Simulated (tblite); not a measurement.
Level: GFN2-xTB in tblite, geometry and Hessian alike; calculated harmonic values, unscaled, isolated species. Errors from tens to a few hundred cm⁻¹ against measured bands are possible. Modes of hydrogen on silicon can be 10 to 20 % off. One conformer each. Open shells enter through the occupations alone, without spin polarisation, and single modes of such species can be off by tens of per cent. Thermal functions are those of the rigid rotor and harmonic oscillator, without mixing of conformers.

Question: Order these by their heat capacity Cp at 298.15 K, highest first (cal/(mol K)).
A. `C#C[C@@H]1CO[C@H](F)O[C]1F` [radical]
B. `N#C[C@@H]1CC[CH][Si@H]1O` [radical]
C. `O(C(F)F)[C]1CC=CC1=O` [radical]
D. `CN([CH2])/C(Cl)=C\CC` [radical]
E. `[CH2]C1=C(F)CC1` [radical]

Answer: D (39.7), B (36.1), A (35.7), C (34.5), E (23.5).

| SMILES | atoms | mass (u) | symmetry number | modes under 300 cm⁻¹ | ZPE (kcal/mol) | S translation (cal/(mol K)) | S rotation | S vibration | S spin | S | Cp |
| --- | --- | --- | --- | --- | --- | --- | --- | --- | --- | --- | --- |
| [CH2]N(C)/C(Cl)=C\CC | 19 | 132.06 | 1 | 9 | 97.1 | 40.6 | 29.3 | 31.3 | 1.4 | 102.6 | 39.7 |
| N#C[C@@H]1CC[CH][Si@H]1O | 16 | 126.04 | 1 | 7 | 73.7 | 40.4 | 28.9 | 23.8 | 1.4 | 94.5 | 36.1 |
| C#C[C@@H]1CO[C@H](F)O[C]1F | 15 | 147.03 | 1 | 5 | 61.6 | 40.9 | 29.5 | 24.7 | 1.4 | 96.4 | 35.7 |
| O=C1C=CC[C]1OC(F)F | 15 | 147.03 | 1 | 5 | 61.8 | 40.9 | 29.6 | 25.8 | 1.4 | 97.6 | 34.5 |
| [CH2]C1=C(F)CC1 | 12 | 85.05 | 1 | 3 | 57.7 | 39.3 | 26.4 | 10.2 | 1.4 | 77.2 | 23.5 |

Entropies and Cp are for 298.15 K and 1 bar.

Cost: 5 timed runs behind this (GFN2-xTB harmonic vibrations; inputs of 12 to 19 atoms) took 0.22 to 0.81 s of wall time each (median 0.4 s), on one thread of various AMD EPYC and Arm Neoverse processors. The hosts were shared, so the times are rough.
